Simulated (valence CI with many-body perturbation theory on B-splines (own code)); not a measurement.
Results of a calculation; reference values are marked as such.
Sensitivity of CI+MBPT for Lv111+

Method: valence CI with perturbative core correlation (CI+MBPT): three valence electrons over a frozen Dirac-Fock core [He], a basis of 6 s, 6 p, 5 d, 3 f, 1 g functions for each j, with the one-electron correlation potential Σ1, the two-electron term Σ2, the three-electron term Σ3, Breit, model QED; selected CI, second order for the rest, scaled by the run's own slope (own B-spline code, finite nucleus).

No measured spectrum was set against this ion. As an estimate, large intervals hold to a few tenths of a per cent, small ones and those within an open d or f shell to about a per cent. The start configuration was taken from a lighter ion of the sequence.

The reference run has the lowest level (2s^2 2p1/2) J=1/2 and an ionisation energy of 59182.6 eV. Its largest variational space holds 3096 state functions.

Levels are named by their leading jj configuration (3d3/2^4 stands for four electrons in 3d with j = 3/2), which in mixed levels can hold well under half, so a name can repeat and another be missing. Letters in brackets count levels of one name in rising energy.

Changed runs:
A. correlating orbitals by l 3 3 3 2 1 → 4 4 3 0 0; Breit term on → off
B. highest l with Σ1, explicit Σ2 and valence Breit (higher l get mean screening factors) 3 → 0; shift of the energy in Σ1 (hartree) 0 → 144.4
C. size limit of the variational space 10000 → 3000; second order for the rest on → off
D. size limit of the variational space 10000 → 100; second order for the rest on → off (bad on purpose)

Excitation energies of the reference run in eV, and shifts in cm⁻¹:

```
                     Level  Reference         A        B        C       D
        (2s 2p1/2^2) J=1/2        450  -1053607  -453326        0   +4661
        (2s^2 2p3/2) J=3/2      14031  +1250429   +16215     -0.3   -1910
(2s 2p1/2 2p3/2) J=3/2 [a]      14268   +414078  -247700     -0.2   -1786
    (2s 2p1/2 2p3/2) J=5/2      14297   +862047  +200830     -0.1   -2612
(2s 2p1/2 2p3/2) J=3/2 [b]      14464   +576004   -85177        0   +2303
    (2s 2p1/2 2p3/2) J=1/2      14472   +421717  -237922     -0.1   +3436
     (2p1/2^2 2p3/2) J=3/2      14914   -526042  -412147     +0.4  +10601
        (2s 2p3/2^2) J=5/2      28348  +1924384    -9022     -0.2   -4887
        (2s 2p3/2^2) J=1/2      28568  +1527063  -407606     -0.2   +6674
        (2s 2p3/2^2) J=3/2      28572  +1708671  -224082     -0.2   +1021
     (2p1/2 2p3/2^2) J=3/2      28830   +902370  -220159        0   +2996
     (2p1/2 2p3/2^2) J=5/2      28837  +1235717  +112025        0   -1117
    Ionisation energy (eV)    59182.6    +193.1    +19.1  -0.0001    -1.2
```

Timing: 5 timed runs behind this took 2.6 to 5 s of wall time each (median 3.1 s), on one thread of AMD EPYC 7R43 (Zen 3). The hosts were shared with other jobs, which can slow a run.
